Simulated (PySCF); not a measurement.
Isomers of C6H9F3O3, from PBE0-D3(BJ)/def2-SVP geometry optimisation, gas phase in PySCF. One conformer each, no zero-point energy, no frequencies.

Task: Which isomer lies lower at this level?
A. `[CH3:1][O:2][C:3](=[O:4])[C@:5]([CH3:6])([O:7][CH3:8])[C:9]([F:10])([F:11])[F:12]` with C1–O2–C3–O4 1°, O2–C3–C5–C6 -65°, C3–C5–O7–C8 -66°: A = 1252, B = 862.1, C = 708.0 MHz, dipole 1.80 D
B. `[CH3:1][C@@H:2]([O:3][C@H:4]([CH3:5])[C:6]([F:7])([F:8])[F:9])[C:10](=[O:11])[OH:12]` with C1–C2–O3–C4 -156°, C2–O3–C4–C5 -145°, C1–C2–C10–O11 46°, C2–C10–O12–H -178°: A = 1607, B = 565.3, C = 501.7 MHz, dipole 2.08 D

Result: B. That is `C[C@@H](O[C@H](C)C(F)(F)F)C(=O)O`, 17.2 kcal/mol below the other.

| SMILES | mapped SMILES | E (Eh) | relative (kcal/mol) | relative (kJ/mol) | dipole (D) |
| --- | --- | --- | --- | --- | --- |
| C[C@@H](O[C@H](C)C(F)(F)F)C(=O)O | [CH3:1][C@@H:2]([O:3][C@H:4]([CH3:5])[C:6]([F:7])([F:8])[F:9])[C:10](=[O:11])[OH:12] | -757.94547 | 0.0 | 0.0 | 2.08 |
| COC(=O)[C@](C)(OC)C(F)(F)F | [CH3:1][O:2][C:3](=[O:4])[C@:5]([CH3:6])([O:7][CH3:8])[C:9]([F:10])([F:11])[F:12] | -757.91809 | 17.2 | 71.9 | 1.80 |

As drawn, the lower has an O–H bond, which the higher lacks.

Run times: of two timed runs behind this (PBE0-D3(BJ)/def2-SVP geometry optimisation; inputs of 21 atoms), the shorter took 3 min of wall time and the longer 5.2 min, on one thread of Arm Neoverse V1 (where recorded). Some hosts were shared with other jobs, which can slow a run.
